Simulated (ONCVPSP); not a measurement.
## Pseudopotential generation for Au: ONCV, LDA (Perdew-Wang 92), scalar-relativistic.

ONCVPSP 4.0.1 was run on this input:

```
# ATOM AND REFERENCE CONFIGURATION
# atsym  z   nc   nv     iexc    psfile
  Au 79.00   12    1  -001012      upf
#
#   n    l    f
    1    0    2.00
    2    0    2.00
    2    1    6.00
    3    0    2.00
    3    1    6.00
    3    2   10.00
    4    0    2.00
    4    1    6.00
    4    2   10.00
    4    3   14.00
    5    0    2.00
    5    1    6.00
    5    2    9.00
#
# PSEUDOPOTENTIAL AND OPTIMIZATION
# lmax
    2
#
#   l,   rc,      ep,       ncon, nbas, qcut
    0    1.50    0.24    4    8    5.60
    1    1.65    0.04    4    8    4.20
    2    1.55    0.00    3    6    6.70
#
# LOCAL POTENTIAL
# lloc, lpopt,  rc(5),   dvloc0
    4    5    1.35    1.00
#
# VANDERBILT-KLEINMAN-BYLANDER PROJECTORs
# l, nproj, debl
    0    3    3.70
    1    2    3.80
    2    1    1.50
#
# MODEL CORE CHARGE
# icmod, fcfact, rcfact
    3    3.50    1.70
#
# LOG DERIVATIVE ANALYSIS
# epsh1, epsh2, depsh
   -3.00    5.00    0.02
#
# OUTPUT GRID
# rlmax, drl
    6.00    0.01
#
# TEST CONFIGURATIONS
# ncnf
    4
# nvcnf
#   n    l    f
    2
    5    2   10.00
    6    0    1.00
#
    1
    5    2   10.00
#
    1
    5    2    8.00
#
    2
    5    2   10.00
    6    0    0.50
#
```

Command:

```bash
oncvpsp.x < Au.dat > Au.out
```

Resulting log (shortened: citation, most of the input echo, consistency checks and plot data are left out):

```
[... start of the log left out ...]
    5    2    9.00    -1.0153446E+00

Reference configufation results
  iterations    23
  all-electron total energy (Ha)   -1.90002152D+04

Begin loop to  construct optimized pseudo wave functions
and semi-local pseudopoentials for all angular momenta

WARNING wellstate: moderately localized bound state found for n= 6 l=  0
WARNING scattering state with energy  0.05000000
WARNING will be used for the first projector

   Wellstate for l =  0  n =  7
     eigenvalue =   0.0500
     asymptotic potential =   0.5500
     half-point radius =  3.8983

   Wellstate for l =  0  n =  8
     eigenvalue =   3.7500
     asymptotic potential =   4.2500
     half-point radius =  2.6549

   Wellstate for l =  0  n =  9
     eigenvalue =   7.4500
     asymptotic potential =   7.9500
     half-point radius =  2.6743

Calculating optimized projector #   1

 for l=   0

    Fraction of norm inside rc  0.046202
    Optimizing pswf for qcut=   5.61 a_B^-1,  ecut=  15.72 Ha

optimize: ERROR ps0norm > uunorm, code will stop
```

The run stopped because the continuity conditions at rc already need more norm inside rc than the all-electron wave has, so norm conservation cannot be met.

The run took about 0.51 s on one core of a shared server CPU.
